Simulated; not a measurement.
The numbers below are computed, except where a source is named.
Rf II, configuration [Rn] 5f14 6d1 7s2 (the NIST ground configuration).

Code: a radial shooting solver on a logarithmic mesh with Libxc functionals. Model: Dirac Kohn-Sham, PBE, spin-unpolarised, spherical densities, finite nucleus; open shells fill j = l - 1/2 first; Fermi nuclear charge, rms radius 5.95 fm (estimated from 0.836 A^(1/3) + 0.57 fm).

Energy parts (eV):
part                       energy
total                 -1053428.92
kinetic                1397436.42
electron-nucleus      -2818645.41
Hartree                 384255.95
exchange-correlation    -16475.88

Orbitals (lengths in bohr, moments of r in powers of bohr):
orbital	occ.	eigenvalue (eV)	<r^4>	small-component weight
1s1/2	2	-157129.0	9.894e-08	1.71e-01
2s1/2	2	-30832.86	0.00001250	4.13e-02
2p1/2	2	-29923.52	6.793e-06	4.17e-02
2p3/2	4	-22731.93	0.00001646	3.32e-02
3s1/2	2	-8081.974	0.0004451	1.44e-02
3p1/2	2	-7650.424	0.0003663	1.44e-02
3p3/2	4	-5941.388	0.0006947	1.19e-02
3d3/2	4	-5264.400	0.0004255	1.18e-02
3d5/2	6	-4946.925	0.0005051	1.12e-02
4s1/2	2	-2207.467	0.008539	5.48e-03
4p1/2	2	-2002.629	0.008391	5.40e-03
4p3/2	4	-1530.612	0.01468	4.42e-03
4d3/2	4	-1209.044	0.01438	4.20e-03
4d5/2	6	-1127.368	0.01659	3.98e-03
4f5/2	6	-703.7647	0.01469	3.63e-03
4f7/2	8	-680.5579	0.01572	3.54e-03
5s1/2	2	-528.3446	0.1337	1.96e-03
5p1/2	2	-441.2582	0.1513	1.86e-03
5p3/2	4	-314.8302	0.2687	1.47e-03
5d3/2	4	-187.6668	0.3953	1.24e-03
5d5/2	6	-169.2031	0.4657	1.16e-03
5f5/2	6	-26.9282	2.142	6.92e-04
5f7/2	8	-23.9432	2.509	6.56e-04
6s1/2	2	-84.6875	3.076	4.91e-04
6p1/2	2	-57.5507	4.736	4.02e-04
6p3/2	4	-37.0525	10.66	2.69e-04
6d3/2	1	-9.9317	79.03	1.07e-04
6d5/2	0	-8.8351	106.3	9.12e-05
7s1/2	2	-12.3655	161.9	6.50e-05
7p1/2	0	-7.6978	385.4	4.15e-05
7p3/2	0	-5.9175	777.4	2.99e-05

The highest occupied level is 6d3/2 at -9.932 eV. For comparison, the ionisation energy in NIST's Atomic Spectra Database is 14.35 eV (theoretical). In exact Kohn-Sham theory the highest level is minus the ionisation energy, but local and semilocal functionals leave it too shallow, through self-interaction and a potential that decays too fast; potentials with the right tail come closer.

Beside tabulated values, note that spin-unpolarised runs miss the spin-polarisation part of the exchange energy of open shells.

The calculation behind this took 0.24 s of wall time on one thread (processor not recorded).
